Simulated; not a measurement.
Reactions of C6H9B, SMILES `C=CB(C=C)C=C`.

Program: an electronic-structure code. Geometries: PBE0-D4/def2-TZVP. ΔE: electronic, gas phase. CBS: MP2 limit from def2 TZ/QZ plus the TZ coupled-cluster correction, frozen cores. This one scheme is used for every species, atoms too. No spin–orbit coupling; open shells (•) take unrestricted orbitals. Spin–orbit coupling would lower the free atoms: a little for B, C. def2 core potentials past Kr. Bonds to Ga, In are less sure, by a few kJ/mol each and by 10 to 20 or more in all where they break to atoms, as the def2 sets lack core-valence functions. Scalar relativity is left out up to krypton. One conformer a species, not always the lowest.

Order these by ΔE at CCSD(T)/CBS, lowest first. (Estimate.)
A. `C=CB(C=C)C=C` + `O[SiH2][SiH3]` → `C=CO[SiH2][SiH3]` + `C=CBC=C`
B. `C=CB(C=C)C=C` → B• + 6 C• + 9 H•
C. `C=CB(C=C)C=C` + `C=COC` → `C=CCOC=C` + `C=CBC=C`
D. `C=CB(C=C)C=C` + `[NH2][GaH2]` → `C=C[NH][GaH2]` + `C=CBC=C`
E. `C=CB(C=C)C=C` + H₂ → `C=CBC=C` + ethylene
F. `C=CB(C=C)C=C` + `[OH][InH2]` → `C=CBC=C` + `C=C[O][InH2]`

E (-1.4 kcal/mol), C (+9.1 kcal/mol), D (+11.5 kcal/mol), F (+15.4 kcal/mol), A (+18.6 kcal/mol), B (+1643.2 kcal/mol).

Largest T1 diagnostic: 0.017, for `[OH][InH2]`.

Wall times of runs on species here: PBE0-D4/def2-TZVP vibrational analysis (10 runs), 0.15 s to 3.8 min each. They ran on 2 to 4 threads of various AMD EPYC, Arm Neoverse and Intel Xeon processors (where recorded), plus one NVIDIA H100 GPU for one of the runs. Some shared hosts and GPUs; development build.
